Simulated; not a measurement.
The numbers below are computed, except where a source is named.
Correlation energies from several functionals, in hartree. Species: Cm16+ [Hg]; Ne3+ [He] 2s2 2p3; Kr34+ [He]; Ge29+ [He] 2s1. Code: a radial shooting solver on a logarithmic mesh with Libxc functionals. Model: non-relativistic Kohn-Sham, PBE, spin-polarised, spherical densities, point nucleus. Every spin shell is full or empty, so the densities are truly spherical. Functionals are evaluated on that one density, not self-consistently.

| functional | Cm16+ | Ne3+ | Kr34+ | Ge29+ |
|---|---|---|---|---|
| PW92 | -9.1576 | -0.51019 | -0.27728 | -0.33016 |
| VWN5 | -9.1927 | -0.51313 | -0.27802 | -0.33099 |
| PZ | -9.1736 | -0.50126 | -0.27857 | -0.33043 |
| Chachiyo | -9.0762 | -0.49350 | -0.27613 | -0.32715 |
| PBEsol | -5.9176 | -0.24118 | -0.063039 | -0.077832 |
| P86 | -5.9785 | -0.22237 | -0.20965 | -0.20408 |
| AM05 | -8.6595 | -0.45631 | -0.24157 | -0.28915 |
| OP (B88) | -4.5287 | -0.22966 | -0.082649 | -0.089964 |
| revTPSS | -5.3215 | -0.21162 | -0.051016 | -0.059204 |
| r2SCAN | -5.3241 | -0.20269 | -0.045547 | -0.062506 |

Run times: 4 timed runs behind this needed 0.09 to 0.42 s of wall time each, on one thread (processor not recorded).
